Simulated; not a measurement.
Reactions of BGeH5O (`[BH2][GeH2][OH]`).

Calculated with an electronic-structure code (gas phase, PBE0-D4/def2-TZVP geometries, no zero-point term in ΔE). CCSD(T)/CBS is the MP2 limit (def2-TZVPP, def2-QZVPP) plus CCSD(T) − MP2 in def2-TZVPP, frozen cores. This one scheme is used for every species. DFT in def2-TZVPP. B3LYP here is the variant with VWN-RPA as its local correlation; programs differ in this. def2 core potentials past Kr. For Ge, Hf, Te outer-core shells are correlated without core-valence functions, which leaves a few kJ/mol of doubt a bond. Scalar relativity is left out up to krypton. One conformer a species, not always the lowest.

| reaction | B3LYP-D4 (kJ/mol) | ωB97M-V (kJ/mol) | PBE0-D4 (kJ/mol) | CCSD(T)/CBS(def2) (kJ/mol) |
| --- | --- | --- | --- | --- |
| `[BH2][GeH2][OH]` + `C[N](C)[Hf]([OH])([F])[CH2]C(C)(C)C` → `[BH2][GeH2][F]` + `C[N](C)[Hf]([OH])([OH])[CH2]C(C)(C)C` | 18 | 17 | 20 | 17 |
| `[BH2][GeH2][OH]` + `N[SiH2]CO` → `BN[SiH2]CO` + `[OH][GeH3]` | -150 | -149 | -144 | -144 |
| `[BH2][GeH2][OH]` + H₂Te → `[OH][GeH2][TeH]` + BH₃ | -80 | -77 | -77 | -78 |
| `[BH2][GeH2][OH]` + `C[Si](C)(P)Cl` → `[BH2][GeH2][PH2]` + `C[Si](C)(O)Cl` | -94 | -96 | -93 | -94 |
| `[BH2][GeH2][OH]` + `BC(C)=N` → `[BH2][GeH2][C](C)=N` + `BO` | -109 | -109 | -110 | -110 |
| `[BH2][GeH2][OH]` + `N=C(F)S` → `B/N=C(/F)S` + `[OH][GeH3]` | -137 | -130 | -131 | -121 |
| `[BH2][GeH2][OH]` + `O[SiH2]O` → `O[SiH2][O][GeH2][OH]` + BH₃ | -66 | -65 | -54 | -64 |

Largest T1 diagnostic: 0.015, for `BC(C)=N`.

Wall-clock times of runs on species here (3 to 30 atoms): PBE0-D4/def2-TZVPP single point (20 runs), 0.25 to 12 s each on 2 to 11 threads, plus one NVIDIA H100 GPU for 3 of the runs; PBE0-D4/def2-TZVP vibrational analysis (15 runs), 1.5 s to 3.1 min each on 2 to 4 threads. They ran on various AMD EPYC, Arm Neoverse and Intel Xeon processors (where recorded). Some hosts and some GPUs were shared with other jobs. The program was a development build.
